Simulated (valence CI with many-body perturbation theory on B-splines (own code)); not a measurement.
Energy levels of Pa10+

Computed by valence CI with perturbative core correlation (CI+MBPT): three valence electrons over a frozen Dirac-Fock core [Xe] 4f14 5d10, radial functions for each j: 7 s, 7 p, 7 d, 7 f, 4 g, 2 h, with the one-electron correlation potential Σ1 (screened to all orders), the two-electron term Σ2, the three-electron term Σ3, Breit, model QED; selected single and double excitations, second order for the rest, scaled by the run's own slope (own B-spline code, finite nucleus).

No measured levels were compared; by estimate levels hold to about 250 cm⁻¹ or 0.2 % of their energy and the worst to 1 %, as in measured heavy ions of charge 2 to 7; those with d or f electrons hold less well. Excitations out of the core, of the other parity, are not computed and may begin above about 65.8 eV (a cautious bound); beyond it only levels of the ground parity were kept, without lifetimes.

Levels 1 to 45 of 200, with energies above the lowest level, (6s^2 6p1/2) J=1/2. "Leading %" is the weight of the configuration and term that name the level; weights of strongly mixed levels are sums over their largest components and can fall short. In the jj column 3d3/2^4 stands for four electrons in 3d with j = 3/2.

| No. | Configuration | Term | J | E (eV) | Leading % | Second component | g | Leading jj |
| --- | --- | --- | --- | --- | --- | --- | --- | --- |
| 1 | 6s2.6p | 2P° | 1/2 | 0.000 | 99 |  | 0.665 | 6s^2 6p1/2 (99 %) |
| 2 | 6s2.6p | 2P° | 3/2 | 12.461 | 99 |  | 1.334 | 6s^2 6p3/2 (99 %) |
| 3 | 5f.6s2 | 2F° | 5/2 | 19.469 | 99 |  | 0.856 | 5f5/2 6s^2 (99 %) |
| 4 | 6s.6p2 | 4P | 1/2 | 20.187 | 66 | 24 % 6s.6p2 2S | 2.302 | 6s 6p1/2^2 (94 %) |
| 5 | 5f.6s2 | 2F° | 7/2 | 20.360 | 99 |  | 1.142 | 5f7/2 6s^2 (99 %) |
| 6 | 6s.6p2 | 4P | 3/2 | 29.974 | 92 | 6 % 6s.6p2 2D | 1.671 | 6s 6p1/2 6p3/2 (98 %) |
| 7 | 6s.6p2 | 2D | 5/2 | 31.710 | 52 | 45 % 6s.6p2 4P | 1.381 | 6s 6p1/2 6p3/2 (94 %) |
| 8 | 6s.6p2 | 2D | 3/2 | 34.002 | 66 | 25 % 6s.6p2 2P | 0.955 | 6s 6p1/2 6p3/2 (91 %) |
| 9 | 6s.6p2 | 2P | 1/2 | 34.794 | 72 | 22 % 6s.6p2 4P | 1.180 | 6s 6p1/2 6p3/2 (93 %) |
| 10 | 5f.6s.6p | 4G | 5/2 | 36.992 | 68 | 14 % 5f.6s.6p 4F | 0.703 | 5f5/2 6s 6p1/2 (98 %) |
| 11 | 5f.6s.6p | 4G | 7/2 | 38.016 | 52 | 30 % 5f.6s.6p 4F | 1.085 | 5f7/2 6s 6p1/2 (51 %) |
| 12 | 5f.6s.6p | 4D | 7/2 | 38.679 | 38 | 35 % 5f.6s.6p 2F | 1.216 | 5f7/2 6s 6p1/2 (59 %) |
| 13 | 5f.6s.6p | 4F | 3/2 | 38.700 | 57 | 24 % 5f.6s.6p 2D | 0.614 | 5f5/2 6s 6p1/2 (88 %) |
| 14 | 5f.6s.6p | 4F | 5/2 | 38.885 | 33 | 28 % 5f.6s.6p 4D | 1.103 | 5f5/2 6s 6p1/2 (68 %) |
| 15 | 5f.6s.6p | 4G | 9/2 | 39.579 | 39 | 35 % 5f.6s.6p 4F | 1.212 | 5f7/2 6s 6p1/2 (95 %) |
| 16 | 5f.6s.6p | 2F | 5/2 | 40.546 | 46 | 41 % 5f.6s.6p 2D | 1.014 | 5f7/2 6s 6p1/2 (66 %) |
| 17 | 5f.6s.6p | 2G | 7/2 | 40.737 | 59 | 19 % 5f.6s.6p 2F | 1.015 | 5f7/2 6s 6p1/2 (87 %) |
| 18 | 6s.6p2 | 4P | 5/2 | 42.914 | 41 | 28 % 6s2.6d 2D | 1.358 | 6s 6p3/2^2 (68 %) |
| 19 | 6s2.6d | 2D | 3/2 | 43.319 | 82 | 9 % 6s.6p2 2P | 0.828 | 6s^2 6d3/2 (82 %) |
| 20 | 6s2.6d | 2D | 5/2 | 46.134 | 64 | 17 % 6s.6p2 2D | 1.225 | 6s^2 6d5/2 (64 %) |
| 21 | 6s.6p2 | 2S | 1/2 | 47.504 | 69 | 17 % 6s.6p2 2P | 1.857 | 6s 6p3/2^2 (95 %) |
| 22 | 6s.6p2 | 2P | 3/2 | 47.824 | 62 | 22 % 6s.6p2 2D | 1.166 | 6s 6p3/2^2 (86 %) |
| 23 | 5f.6s.6p | 4F | 7/2 | 49.377 | 48 | 26 % 5f.6s.6p 4G | 1.158 | 5f5/2 6s 6p3/2 (92 %) |
| 24 | 5f.6s.6p | 4G | 9/2 | 49.685 | 50 | 48 % 5f.6s.6p 4F | 1.248 | 5f7/2 6s 6p3/2 (54 %) |
| 25 | 5f.6s.6p | 4F | 5/2 | 49.696 | 42 | 34 % 5f.6s.6p 4D | 1.099 | 5f5/2 6s 6p3/2 (95 %) |
| 26 | 5f.6s.6p | 4D | 3/2 | 50.182 | 76 | 20 % 5f.6s.6p 4F | 1.027 | 5f5/2 6s 6p3/2 (95 %) |
| 27 | 5f.6s.6p | 4G | 11/2 | 50.332 | 100 |  | 1.273 | 5f7/2 6s 6p3/2 (100 %) |
| 28 | 5f.6s.6p | 4D | 1/2 | 50.464 | 100 |  | -0.003 | 5f5/2 6s 6p3/2 (100 %) |
| 29 | 5f.6s.6p | 2F | 7/2 | 50.867 | 45 | 29 % 5f.6s.6p 4D | 1.199 | 5f7/2 6s 6p3/2 (94 %) |
| 30 | 5f.6s.6p | 2F | 5/2 | 51.337 | 47 | 29 % 5f.6s.6p 4D | 1.042 | 5f7/2 6s 6p3/2 (76 %) |
| 31 | 5f.6s.6p | 2G | 9/2 | 51.826 | 81 | 13 % 5f.6s.6p 4F | 1.141 | 5f5/2 6s 6p3/2 (51 %) |
| 32 | 5f.6s.6p | 2D | 3/2 | 53.187 | 73 | 10 % 5f.6s.6p 4D | 0.815 | 5f7/2 6s 6p3/2 (83 %) |
| 33 | 5f.6s.6p | 2F | 5/2 | 53.390 | 62 | 30 % 5f.6s.6p 2D | 0.966 | 5f5/2 6s 6p3/2 (76 %) |
| 34 | 5f.6s.6p | 2G | 7/2 | 53.493 | 65 | 17 % 5f.6s.6p 2F | 0.963 | 5f5/2 6s 6p3/2 (88 %) |
| 35 | 5f.6s.6p | 2F | 7/2 | 54.025 | 59 | 27 % 5f.6s.6p 2G | 1.074 | 5f7/2 6s 6p3/2 (88 %) |
| 36 | 5f.6s.6p | 2G | 9/2 | 54.350 | 87 | 7 % 5f.6s.6p 4G | 1.124 | 5f7/2 6s 6p3/2 (95 %) |
| 37 | 5f.6s.6p | 2D | 3/2 | 54.557 | 91 | 5 % 5f.6s.6p 4F | 0.786 | 5f5/2 6s 6p3/2 (89 %) |
| 38 | 6p3 | 2P° | 3/2 | 54.731 | 42 | 27 % 6p3 2D° | 1.331 | 6p1/2^2 6p3/2 (91 %) |
| 39 | 5f.6s.6p | 2D | 5/2 | 55.383 | 79 | 6 % 5f.6s.6p 4D | 1.190 | 5f7/2 6s 6p3/2 (86 %) |
| 40 | 5f2.6s | 4H | 7/2 | 56.841 | 96 |  | 0.673 | 5f5/2^2 6s (87 %) |
| 41 | 5f2.6s | 4H | 9/2 | 57.185 | 94 |  | 0.972 | 5f5/2^2 6s (53 %) |
| 42 | 5f2.6s | 4F | 3/2 | 57.630 | 95 |  | 0.415 | 5f5/2^2 6s (72 %) |
| 43 | 5f2.6s | 4H | 11/2 | 57.684 | 98 |  | 1.131 | 5f5/2 5f7/2 6s (86 %) |
| 44 | 5f2.6s | 4F | 5/2 | 57.869 | 95 |  | 1.031 | 5f5/2 5f7/2 6s (54 %) |
| 45 | 6s2.7s | 2S | 1/2 | 58.152 | 98 |  | 2.000 | 6s^2 7s (98 %) |

The ionisation energy to 6s2 1S_0 of the next ion comes out as 153.91 eV (NIST: 153 ± 2.4 eV (theoretical)). All 200 levels together are meant to be complete up to 65.769 eV.

Cost: the run behind this needed 3.9 min of wall time on one thread of Intel Xeon at 2.3 GHz. The host was shared with other jobs, which can slow a run.
